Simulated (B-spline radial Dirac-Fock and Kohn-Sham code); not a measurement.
# Two-hole binding energies of Hs⁶⁺

System: Hs⁶⁺, [Rn] 5f14 6d2 (predicted ground configuration).

The run's input, task.json:

```json
{"items": [{
  "Z": 108,
  "q": 6,
  "cfg": [[1, 0, 2], [2, 0, 2], [2, 1, 6], [3, 0, 2], [3, 1, 6], [3, 2, 10], [4, 0, 2], [4, 1, 6], [4, 2, 10], [4, 3, 14], [5, 0, 2], [5, 1, 6], [5, 2, 10], [5, 3, 14], [6, 0, 2], [6, 1, 6], [6, 2, 2]],
  "A": 269,
  "rrms": 5.9666,
  "do": ["binding", "quiet", "double"]
}]}
```

Launch: `python xray_run.py task.json out`

These are calculated numbers from a B-spline atomic structure program; the model is relaxed Dirac-Fock hole states (ΔSCF) with Breit and QED corrections and a finite nucleus. U is the two-hole binding energy less the two single-hole energies, the effective repulsion of the holes after relaxation. Each two-hole energy is an average over J within one jj subconfiguration.

```csv
holes,E(a) (eV),E(b) (eV),E(ab) (eV),U (eV)
1s⁻¹ 2p1/2⁻¹,173114.0,33790.4,207827.9,923.5
1s⁻¹ 2p3/2⁻¹,173114.0,25072.8,198744.1,557.3
1s⁻¹ 3d3/2⁻¹,173114.0,6036.7,179336.3,185.6
2s⁻¹ 2p3/2⁻¹,34848.0,25072.8,60278.9,358.1
2p3/2⁻¹ 3d5/2⁻¹,25072.8,5664.1,30899.8,162.9
3p1/2⁻²,8887.3,8887.3,17922.0,147.5
3p1/2⁻¹ 3p3/2⁻¹,8887.3,6782.7,15788.1,118.1
3d5/2⁻²,5664.1,5664.1,11454.3,126.2
4d3/2⁻²,1524.0,1524.0,3097.8,49.8
4d3/2⁻¹ 4d5/2⁻¹,1524.0,1424.1,2997.8,49.7
4f5/2⁻²,947.0,947.0,1946.5,52.4
4f5/2⁻¹ 4f7/2⁻¹,947.0,918.9,1919.4,53.5
5p3/2⁻²,479.6,479.6,?,?
5d5/2⁻²,304.5,304.5,635.1,26.1
```

Problem. Give the missing two-hole energy and U.

Solution. E(ab) = 987.1 eV and U = 27.8 eV.
